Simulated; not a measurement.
Task: Isoelectronic series with 15 electrons, all held in the configuration [Ne] 3s2 3p3, which need not be the ground one along the series. Method: Dirac Kohn-Sham, PBE, spin-unpolarised, spherical densities, finite nucleus; open shells fill j = l - 1/2 first; Fermi nuclear charge, rms radius of each element as measured or else 0.836 A^(1/3) + 0.57 fm; computed with a radial shooting solver on a logarithmic mesh with Libxc functionals. Total energies (hartree) and orbital eigenvalues (eV):

ion     E (hartree)      3p3/2      3p1/2      3s1/2
Cf83+   -23594.5043  -11753.19  -13218.23  -13490.21
Hs93+   -30043.1937  -14741.04  -17214.68  -17526.37
Og103+  -38017.8991  -18109.88  -22257.64  -22563.25

Estimate the row of Lr88+.

Result: E (hartree) -26657.0149; 3p3/2 -13200.51; 3p1/2 -15107.91; 3s1/2 -15401.35.

Time and hardware: 4 timed runs behind this took 0.07 to 5.3 s of wall time each, on one thread of Arm Neoverse N1. The hosts were shared with other jobs.
